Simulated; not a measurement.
A set of 12 reactions (hydrogenolysis), with CCSD(T)/CBS values in kJ/mol:

```json
{"reaction": "`C[CH2][SbH][OH]` + H₂ → `C[CH2][SbH2]` + H₂O", "ΔE": "-14.9"}
{"reaction": "`CC(C)C(C)(C)C` + H₂ → `CC(C)C(C)C` + CH₄", "ΔE": "-62.9"}
{"reaction": "`CO[SiH2][O][GeH3]` + H₂ → `[SiH3][O][GeH3]` + CH₃OH", "ΔE": "93.8"}
{"reaction": "`C[Si](O)([SiH3])S` + H₂ → `C[SiH](O)S` + SiH₄", "ΔE": "-24.4"}
{"reaction": "`CCB(Cl)Cl` + H₂ → `CB(Cl)Cl` + CH₄", "ΔE": "-74.4"}
{"reaction": "`FC[SiH](F)F` + H₂ → `FC[SiH2]F` + H–F", "ΔE": "133.2"}
{"reaction": "`[CH3][SnH]([F])[Br]` + H₂ → `[F][SnH2][Br]` + CH₄", "ΔE": "-20.3"}
{"reaction": "`NC(F)[SiH2]Cl` + H₂ → `NC(F)[SiH3]` + HCl", "ΔE": "77.7"}
{"reaction": "`C[Si](C)(O)[SiH3]` + H₂ → `C[SiH](O)[SiH3]` + CH₄", "ΔE": "-18.7"}
{"reaction": "`OC#CCO` + H₂ → `C#CCO` + H₂O", "ΔE": "-125.2"}
{"reaction": "`O[SiH](F)F` + H₂ → `F[SiH2]F` + H₂O", "ΔE": "102.9"}
{"reaction": "`[CH3][Sb]([NH2])[OH]` + H₂ → `[CH3][SbH][OH]` + NH₃", "ΔE": "-4.9"}
```

Isolated molecules relaxed with PBE0-D4/def2-TZVP; ΔE leaves out vibrations. CCSD(T)/CBS is the MP2 limit (def2-TZVPP, def2-QZVPP) plus CCSD(T) − MP2 in def2-TZVPP, frozen cores. This one scheme is used for every species. Functionals use def2-TZVPP. B3LYP here is the variant with VWN-RPA as its local correlation; programs differ in this. def2 core potentials past Kr. For Br, Ge, Sb, Sn outer-core shells are correlated without core-valence functions, which leaves a few kJ/mol of doubt a bond. Scalar relativity is left out up to krypton. Each species was taken in one conformer, which may not be the lowest.

Give the mean, mean absolute and largest difference (level minus CCSD(T)/CBS, kJ/mol) for: PBE-D4, r2SCAN-D4, PBE0-D4, B3LYP-D4, ωB97X-V, ωB97M-V, r2SCAN, PBE0, HF/def2-TZVPP, MP2/def2-TZVPP, SCS-MP2/def2-TZVPP, CCSD/def2-TZVPP, MP2/def2-QZVPP, CCSD/CBS(def2). (Best estimate.)

The calculation gave: 
```csv
level,mean,mean absolute,largest
PBE-D4,1.8,6.6,28.8
r2SCAN-D4,3.5,6.3,21.6
PBE0-D4,-1.9,6.9,21.1
B3LYP-D4,-0.3,4.7,17.9
ωB97X-V,-0.9,4.0,16.8
ωB97M-V,-0.3,3.9,13.0
r2SCAN,2.0,6.1,21.1
PBE0,-6.5,9.8,19.6
HF/def2-TZVPP,-18.5,18.7,-35.7
MP2/def2-TZVPP,2.9,3.6,5.9
SCS-MP2/def2-TZVPP,-1.5,2.8,-10.4
CCSD/def2-TZVPP,-6.4,6.6,-11.8
MP2/def2-QZVPP,4.5,4.6,7.9
CCSD/CBS(def2),-4.0,4.0,-6.2
```

The largest T1 diagnostic in the set is 0.014, for `[CH3][Sb]([NH2])[OH]` (customary mark 0.02).

CCSD(T)/CBS is a level of theory with its own doubt, and the functionals carry their triple-zeta basis error, so these figures describe this set and don't rank the functionals.

Wall-clock times of runs on species here (2 to 23 atoms): PBE-D4/def2-TZVPP single point (32 runs), 0.1 to 9.5 s each on 2 to 4 threads, plus one NVIDIA H100 GPU for 4 of the runs; B97M-V/def2-TZVPP single point (27 runs), 0.15 to 14 s each on 2 to 4 threads, plus one NVIDIA H100 GPU for 2 of the runs; wB97M-V/def2-TZVPP single point (32 runs), 0.15 to 17 s each on 2 to 4 threads, plus one NVIDIA H100 GPU for 4 of the runs; PBE0-D4/def2-TZVP vibrational analysis (25 runs), 0.15 s to 3 min each on 2 to 4 threads. They ran on various AMD EPYC and Arm Neoverse processors (where recorded). Some hosts and some GPUs were shared, and the program was a development build.
